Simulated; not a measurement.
Question: The mean radii <r> (bohr) of the occupied orbitals of an atom or ion are listed with their occupations. All-electron calculation, scalar-relativistic Kohn-Sham, PBE, spin-polarised, spherical densities, point nucleus. Program: a radial shooting solver on a logarithmic mesh with Libxc functionals.

orbital  occ.       <r>
1s up       1  0.009354
1s down     1  0.009354
2s up       1   0.03942
2s down     1   0.03942
2p up       3   0.04060
2p down     3   0.04060
3s up       1    0.1035
3s down     1    0.1035
3p up       3    0.1145
3p down     3    0.1145
3d up       5    0.1060
3d down     5    0.1060
4s up       1    0.2208
4s down     1    0.2208
4p up       3    0.2511
4p down     3    0.2511
4d up       5    0.2595
4d down     5    0.2595
4f up       7    0.2459
4f down     7    0.2458
5s up       1    0.4346
5s down     1    0.4346
5p up       3    0.5084
5p down     3    0.5084
5d up       5    0.5720
5d down     5    0.5719
6s up       1    0.8763
6s down     1    0.8746
5f up       7    0.6723
5f down     7    0.6711
6p up       3     1.098
6p down     3     1.095
6d up       5     1.474
6d down     3     1.466
7s up       1     2.003
7s down     1     1.997
7p up       2     2.865
7d up       2     5.788

Name the element and its charge. Open shells, if any, are filled with parallel spins first.

Answer: Z = 114, flerovium, charge 0: Fl in [Rn] 5f14 6d8 7s2 7p2 7d2. The 1s radius gives Z: for a bare nucleus <r> = (2 gamma + 1)/(2Z) with gamma = sqrt(1 - (Z/c)^2), 0.009254 bohr for Z = 114, and screening makes it slightly larger (0.009354 here). The occupations add up to 114, and the charge is Z minus that.

Cost: the run behind this needed 0.58 s on one thread (processor not recorded).
